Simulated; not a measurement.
Reactions of `[CH3][GeH]([Cl])[CH]=O`.

Program: an electronic-structure code. Geometries: PBE0-D4/def2-TZVP. ΔE: electronic, gas phase. CCSD(T)/CBS adds triple-zeta CCSD(T) − MP2 to the extrapolated MP2 energy (def2 sets, frozen cores). This one scheme is used for every species. Functionals use def2-TZVPP. B3LYP here is the variant with VWN-RPA as its local correlation; programs differ in this. For Ge outer-core shells are correlated without core-valence functions, which leaves a few kJ/mol of doubt a bond. Scalar relativity is left out up to krypton. One conformer a species, not always the lowest.

| reaction | PBE-D4 (kcal/mol) | B3LYP-D4 (kcal/mol) | HF/CBS(def2) (kcal/mol) |
| --- | --- | --- | --- |
| `[CH3][GeH]([Cl])[CH]=O` + `OCF` → `O=COCF` + `[CH3][GeH2][Cl]` | -11.1 | -11.1 | -14.6 |
| `[CH3][GeH]([Cl])[CH]=O` + H₂ → `[CH3][GeH2][CH]=O` + HCl | 15.4 | 15.6 | 13.5 |
| `[CH3][GeH]([Cl])[CH]=O` + H₂ → `O=[CH][GeH2][Cl]` + CH₄ | -6.0 | -6.8 | -11.4 |
| `[CH3][GeH]([Cl])[CH]=O` + `[OH][AlH][SiH3]` → `[CH3][GeH]([SiH3])[Cl]` + `O=[CH][AlH][OH]` | -1.2 | -3.0 | -2.9 |
| `[CH3][GeH]([Cl])[CH]=O` + HCl → `[CH3][GeH]([Cl])[Cl]` + `C=O` | -21.3 | -23.0 | -27.9 |

Q: Give the CCSD(T)/CBS values in the same order. (An estimate is asked.)

A: The calculation gave: -10.4, 14.8, -5.4, -3.0, -23.1 kcal/mol.

Largest T1 diagnostic: 0.015, for `O=[CH][AlH][OH]`.

Wall times of runs on species here (2 to 11 atoms): PBE-D4/def2-TZVPP single point (14 runs), 0.1 to 3.2 s each; PBE0-D4/def2-TZVP vibrational analysis (11 runs), 0.15 s to 3.1 min each. They ran on 2 to 4 threads of various AMD EPYC and Arm Neoverse processors (where recorded). Some hosts were shared, and the program was a development build.
